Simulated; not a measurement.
Nudged elastic band run: Si$_{16}$BH$_{7}$

Input file:

```yaml
crystal:
  lattice:
    - [7.67918, 0.0, 0.0]
    - [3.83959, 6.650365, 0.0]
    - [0.0, 0.0, 18.418765]
  atoms:
    - { symbol: H, position: [0.1666667, 0.1666667, 0.0542925] }
    - { symbol: H, position: [0.6666667, 0.1666667, 0.0542925] }
    - { symbol: H, position: [0.1666667, 0.6666667, 0.0542925] }
    - { symbol: H, position: [0.6666667, 0.6666667, 0.0542925] }
    - { symbol: Si, position: [0.1666667, 0.1666667, 0.1357311] }
    - { symbol: Si, position: [0.6666667, 0.1666667, 0.1357311] }
    - { symbol: Si, position: [0.1666667, 0.6666667, 0.1357311] }
    - { symbol: Si, position: [0.6666667, 0.6666667, 0.1357311] }
    - { symbol: Si, position: [-0.17513144, 0.33758912, 0.17841233] }
    - { symbol: Si, position: [0.33674852, 0.33208357, 0.17570156] }
    - { symbol: Si, position: [-0.17430868, 0.83673826, 0.17896142] }
    - { symbol: Si, position: [0.3372848, 0.83132485, 0.17636263] }
    - { symbol: Si, position: [-0.0484656, 0.27683661, 0.39221846] }
    - { symbol: Si, position: [0.45161045, 0.29243029, 0.29582545] }
    - { symbol: Si, position: [-0.04023706, 0.78164745, 0.30479561] }
    - { symbol: Si, position: [0.44521416, 0.76334336, 0.29701748] }
    - { symbol: Si, position: [0.13539916, -0.08315503, 0.36315366] }
    - { symbol: Si, position: [0.61930301, -0.05906208, 0.30315895] }
    - { symbol: Si, position: [0.12602808, 0.44845449, 0.35071915] }
    - { symbol: Si, position: [0.6945976, 0.4073743, 0.29895231] }
    - { symbol: B, position: [0.12403568, 0.72899747, 0.44088291] }
    - { symbol: H, position: [0.18592832, 0.5348267, 0.42444103] }
    - { symbol: H, position: [0.259354, 0.67535209, 0.48474666] }
    - { symbol: H, position: [-0.04319637, 0.79138643, 0.46509297] }
basis:
  ecutwfc: 420.0
kpoints:
  mp_grid: { grid: [2, 2, 1] }
hamiltonian:
  xc: lda
  pseudopotentials: { kind: paw, paw: { folder: soft_1 } }
scf:
  occupations: { method: fermi_dirac, width: 0.05 }
  lower_state_search: "off"
neb:
  images: 5
  f_tol: 0.03
  initial_path: idpp
  max_iterations: 25
  optimiser: fire
  constraints: [{ sites: [0, 1, 2, 3, 4, 5, 6, 7] }]
  final_atoms:
    - { symbol: H, position: [0.16666666, 0.16666666, 0.05429246] }
    - { symbol: H, position: [0.66666664, 0.16666666, 0.05429246] }
    - { symbol: H, position: [0.16666666, 0.66666663, 0.05429246] }
    - { symbol: H, position: [0.66666664, 0.66666663, 0.05429246] }
    - { symbol: Si, position: [0.16666666, 0.16666666, 0.13573114] }
    - { symbol: Si, position: [0.66666664, 0.16666666, 0.13573114] }
    - { symbol: Si, position: [0.16666666, 0.66666663, 0.13573114] }
    - { symbol: Si, position: [0.66666664, 0.66666663, 0.13573114] }
    - { symbol: Si, position: [-0.16760791, 0.33058226, 0.17356099] }
    - { symbol: Si, position: [0.34057667, 0.33406218, 0.18120092] }
    - { symbol: Si, position: [-0.16981404, 0.83720456, 0.17776535] }
    - { symbol: Si, position: [0.33233557, 0.83378749, 0.1738042] }
    - { symbol: Si, position: [-0.18434159, 0.31019571, 0.29941511] }
    - { symbol: Si, position: [0.32846918, 0.2773509, 0.31329802] }
    - { symbol: Si, position: [-0.19905569, 0.84312033, 0.30529909] }
    - { symbol: Si, position: [0.32397484, 0.82356974, 0.29970332] }
    - { symbol: Si, position: [-0.00665352, -0.01521979, 0.34570674] }
    - { symbol: Si, position: [0.49379704, -0.04027583, 0.36771372] }
    - { symbol: Si, position: [-0.01862086, 0.49344791, 0.30488046] }
    - { symbol: Si, position: [0.46890512, 0.47604224, 0.30893402] }
    - { symbol: B, position: [0.01633746, 0.96383843, 0.45199167] }
    - { symbol: H, position: [0.00081441, 1.49527058, 0.22241045] }
    - { symbol: H, position: [0.12649438, 0.79890884, 0.47674901] }
    - { symbol: H, position: [-0.0767955, 1.10250259, 0.49269679] }
  order_check: true
```

Launched with:

```bash
$ dft run input.yaml --threads 1 --pin off --max-ram 3072MiB --backend cpu --events-out ev --progress --plain --runs-dir out
```

Output, in part (warnings, iteration lines):

```
NEB end point (image 0): max|allowed force component| = 1.633e-2 eV/Å (the criterion of neb.relax_end_points is 1.000e-2)
NEB end point (image 6): max|allowed force component| = 2.480e-2 eV/Å (the criterion of neb.relax_end_points is 1.000e-2)
NEB iter   1: max|band force component| = 5.908e0 eV/Å  barrier→ = 6.4127 eV  barrier← = 5.8579 eV  Δτ_max = 0.0858 Å  (81 SCF iters)
NEB iter   2: max|band force component| = 4.360e0 eV/Å  barrier→ = 5.2131 eV  barrier← = 4.6583 eV  Δτ_max = 0.1480 Å  (41 SCF iters)
NEB iter   3: max|band force component| = 2.318e0 eV/Å  barrier→ = 3.9238 eV  barrier← = 3.3689 eV  Δτ_max = 0.1769 Å  (43 SCF iters)
NEB iter   4: max|band force component| = 2.000e0 eV/Å  barrier→ = 3.7303 eV  barrier← = 3.1755 eV  Δτ_max = 0.1503 Å  (44 SCF iters)
NEB iter   5: max|band force component| = 4.356e0 eV/Å  barrier→ = 3.5826 eV  barrier← = 3.0277 eV  Δτ_max = 0.0701 Å  (44 SCF iters)
NEB iter   6: max|band force component| = 2.388e0 eV/Å  barrier→ = 3.5185 eV  barrier← = 2.9637 eV  Δτ_max = 0.1034 Å  (39 SCF iters)
NEB iter   7: max|band force component| = 2.352e0 eV/Å  barrier→ = 3.4274 eV  barrier← = 2.8725 eV  Δτ_max = 0.1045 Å  (43 SCF iters)
NEB iter   8: max|band force component| = 2.175e0 eV/Å  barrier→ = 3.3329 eV  barrier← = 2.7780 eV  Δτ_max = 0.0367 Å  (43 SCF iters)
NEB iter   9: max|band force component| = 2.187e0 eV/Å  barrier→ = 3.2964 eV  barrier← = 2.7416 eV  Δτ_max = 0.0720 Å  (35 SCF iters)
NEB iter  10: max|band force component| = 2.146e0 eV/Å  barrier→ = 3.2317 eV  barrier← = 2.6768 eV  Δτ_max = 0.1048 Å  (40 SCF iters)
NEB iter  11: max|band force component| = 1.890e0 eV/Å  barrier→ = 3.1400 eV  barrier← = 2.5852 eV  Δτ_max = 0.1326 Å  (41 SCF iters)
NEB iter  12: max|band force component| = 2.538e0 eV/Å  barrier→ = 3.0098 eV  barrier← = 2.4549 eV  Δτ_max = 0.0484 Å  (41 SCF iters)
NEB iter  13: max|band force component| = 1.030e0 eV/Å  barrier→ = 2.9712 eV  barrier← = 2.4163 eV  Δτ_max = 0.0539 Å  (34 SCF iters)
NEB iter  14: max|band force component| = 1.421e0 eV/Å  barrier→ = 2.8929 eV  barrier← = 2.3381 eV  Δτ_max = 0.0253 Å  (38 SCF iters)
NEB iter  15: max|band force component| = 8.509e-1 eV/Å  barrier→ = 2.8521 eV  barrier← = 2.2972 eV  Δτ_max = 0.0370 Å  (33 SCF iters)
NEB iter  16: max|band force component| = 9.038e-1 eV/Å  barrier→ = 2.7651 eV  barrier← = 2.2103 eV  Δτ_max = 0.0193 Å  (36 SCF iters)
NEB iter  17: max|band force component| = 9.372e-1 eV/Å  barrier→ = 2.7171 eV  barrier← = 2.1623 eV  Δτ_max = 0.0392 Å  (32 SCF iters)
NEB iter  18: max|band force component| = 1.008e0 eV/Å  barrier→ = 2.6140 eV  barrier← = 2.0592 eV  Δτ_max = 0.0603 Å  (37 SCF iters)
NEB iter  19: max|band force component| = 1.120e0 eV/Å  barrier→ = 2.4397 eV  barrier← = 1.8849 eV  Δτ_max = 0.0832 Å  (37 SCF iters)
NEB iter  20: max|band force component| = 1.272e0 eV/Å  barrier→ = 2.1649 eV  barrier← = 1.6100 eV  Δτ_max = 0.1086 Å  (38 SCF iters)
NEB iter  21: max|band force component| = 1.415e0 eV/Å  barrier→ = 1.7462 eV  barrier← = 1.1914 eV  Δτ_max = 0.1357 Å  (40 SCF iters)
NEB iter  22: max|band force component| = 1.245e0 eV/Å  barrier→ = 1.6504 eV  barrier← = 1.0956 eV  Δτ_max = 0.1761 Å  (41 SCF iters)
NEB iter  23: max|band force component| = 2.596e0 eV/Å  barrier→ = 1.6077 eV  barrier← = 1.0528 eV  Δτ_max = 0.0147 Å  (43 SCF iters)
NEB iter  24: max|band force component| = 1.911e0 eV/Å  barrier→ = 1.6070 eV  barrier← = 1.0522 eV  Δτ_max = 0.0255 Å  (25 SCF iters)
NEB iter  25: max|band force component| = 8.522e-1 eV/Å  barrier→ = 1.6058 eV  barrier← = 1.0509 eV  Δτ_max = 0.0296 Å  (27 SCF iters)
Error: NEB band did not converge after 25 iterations: max|band force component| = 8.52e-1 eV/Å (threshold 3.0e-2); raise `neb.max_iterations` in a new run, which can start from the last band evaluated (`neb.initial_path`, with `crystal.atoms` and `neb.final_atoms` set to its first and last images), …
```

The run ended unconverged. The band didn't meet its force threshold, so its energies are provisional: the largest band force was still 0.85 eV/Å, and over the last iterations the top stayed at 1.61 eV. Neighbouring images lie up to 3.0 Å apart, so the band is torn or far too coarse. Limits of this set-up: coarse k mesh, thin slab, slab without dipole correction, no dispersion correction for a molecule that may bind weakly, PAW files made for another functional.

Final band (atoms are numbered from 1 in the order of the input):

| image | path coordinate (Å) | energy (eV) | Si9–Si20 (Å) | Si9–Si13 (Å) |
| --- | --- | --- | --- | --- |
| 0 | 0.00 | 0.00 | 2.38 | 4.03 |
| 1 | 2.97 | 0.59 | 2.38 | 3.82 |
| 2 | 5.92 | 0.66 | 2.41 | 3.35 |
| 3 | 8.85 | 0.87 | 3.10 | 2.38 |
| 4 | 11.78 | 0.38 | 3.30 | 2.34 |
| 5 | 14.56 | 1.61 | 3.42 | 2.38 |
| 6 | 17.26 | 0.55 | 3.48 | 2.33 |

Run time: 26 min on 1 thread of Arm Neoverse V1 (shared host), peak memory 1.2 GiB.
